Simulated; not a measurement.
Harmonic frequencies (cm⁻¹) at PBE0-D4/def2-TZVP from the program: 299, 438, 583, 662, 745, 811, 843, 861, 948, 966, 1007, 1098, 1116, 1467, 2611, 2731, 3119, 3205.

(1) Which molecule is it?
A. `[AlH2][NH][AlH2]`
B. `B1BSC1`
C. `N=[C]1[CH2][AlH]1`
D. `O=C([SiH3])S`

## Answers

(1) B.

Wall-clock times of runs on species here: PBE0-D4/def2-TZVP vibrational analysis (4 runs), 60 s to 2 min each. They ran on 2 threads of Arm Neoverse V1 or Intel Xeon at 2.8 GHz. Shared hosts; development build.
